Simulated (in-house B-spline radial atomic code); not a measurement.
Whole-atom quantities along the 22-electron series, configuration 1s2 2s2 2p6 3s2 3p6 3d3/2(4). Breit and QED terms are first order and not part of the total energy; the density at the nucleus is averaged over the nuclear charge. Computed with an all-electron radial atomic-structure program (B-spline basis): Dirac-Hartree-Fock, jj configuration that fills j = l - 1/2 first, finite nuclei.

```
  ion   Z  E/Z² (Eh)  Σ<r²> (bohr²)  n(0)/Z³ (bohr⁻³)  Lamb diamagnetic shielding (ppm)  repulsion over attraction  Breit energy (eV)  self-energy (eV)  vacuum polarisation (eV)
Pt56+  78    -2.5406        0.44439            3.7694                           8051.19                   0.053184              501.3             464.2                   -88.956
Au57+  79          ?              ?                 ?                                 ?                          ?                  ?                 ?                         ?
Hg58+  80    -2.5595         0.4165            4.0913                            8350.8                   0.051676             545.98             512.8                    -101.2
Tl59+  81    -2.5691        0.40344            4.2682                           8504.05                   0.050942             569.41            538.72                   -107.91
Pb60+  82    -2.5787        0.39093              4.45                           8659.68                   0.050223             593.59            565.77                   -115.02
Bi61+  83    -2.5883        0.37893            4.6438                           8817.84                   0.049516             618.55               594                   -122.58
Po62+  84    -2.5981        0.36742            4.8398                           8978.55                   0.048823             644.29            623.47                    -130.6
At63+  85     -2.608        0.35636            5.0743                            9142.2                    0.04814             670.86            654.21                   -139.17
Rn64+  86    -2.6179        0.34575            5.2434                           9308.08                   0.047471             698.23            686.27                   -148.12
Fr65+  87     -2.628        0.33554            5.4896                           9477.44                   0.046811              726.5            719.75                   -157.77
Ra66+  88    -2.6381        0.32573            5.7391                           9649.83                   0.046162             755.65             754.7                   -168.01
Ac67+  89    -2.6484        0.31629            6.0458                           9825.84                   0.045521             785.73            791.22                      -179
Th68+  90    -2.6588        0.30721            6.2753                           10004.4                   0.044893              816.7            829.34                   -190.45
Pa69+  91    -2.6694        0.29845            6.6408                           10187.6                    0.04427             848.72            869.19                   -202.96
 U70+  92          ?              ?                 ?                                 ?                          ?                  ?                 ?                         ?
Np71+  93    -2.6909        0.28189               7.3                           10564.3                   0.043054             915.69             954.4                   -230.09
Pu72+  94          ?              ?                 ?                                 ?                          ?                  ?                 ?                         ?
Am73+  95     -2.713        0.26649            7.9438                           10956.2                   0.041875             986.84           1047.63                   -260.55
Cm74+  96    -2.7244        0.25919            8.4422                           11160.3                   0.041291            1024.21           1097.49                   -277.77
Bk75+  97    -2.7359        0.25214            8.8943                           11368.4                   0.040716             1062.7           1149.57                   -295.89
Cf76+  98    -2.7476        0.24533             9.347                           11581.2                   0.040149            1102.38           1203.96                   -315.12
Es77+  99    -2.7596        0.23874             9.852                           11799.4                   0.039588            1143.33           1260.79                   -335.72
```

**Question.** Fill in the row of Au57+.

**Answer.** E/Z² (Eh): -2.55; Σ<r²> (bohr²): 0.43014; n(0)/Z³ (bohr⁻³): 3.9287; Lamb diamagnetic shielding (ppm): 8199.9; repulsion over attraction: 0.052422; Breit energy (eV): 523.29; self-energy (eV): 487.98; vacuum polarisation (eV): -94.899.

**Question.** Fill in the row of U70+.

**Answer.** E/Z² (Eh): -2.68; Σ<r²> (bohr²): 0.29002; n(0)/Z³ (bohr⁻³): 6.869; Lamb diamagnetic shielding (ppm): 10373.1; repulsion over attraction: 0.043662; Breit energy (eV): 881.62; self-energy (eV): 910.81; vacuum polarisation (eV): -215.84.

**Question.** Fill in the row of Pu72+.

**Answer.** E/Z² (Eh): -2.7018; Σ<r²> (bohr²): 0.27406; n(0)/Z³ (bohr⁻³): 7.5593; Lamb diamagnetic shielding (ppm): 10757.6; repulsion over attraction: 0.042463; Breit energy (eV): 950.68; self-energy (eV): 999.96; vacuum polarisation (eV): -244.68.

**Question.** With what power of Z does the column «Breit energy (eV)» change over this range?

**Answer.** A fit of the logarithm of its size against log Z from Z = 78 to 99 has slope 3.46.

Cost: 22 timed runs behind this took 0.18 to 0.57 s of wall time each (median 0.27 s), on one thread (processor not recorded).
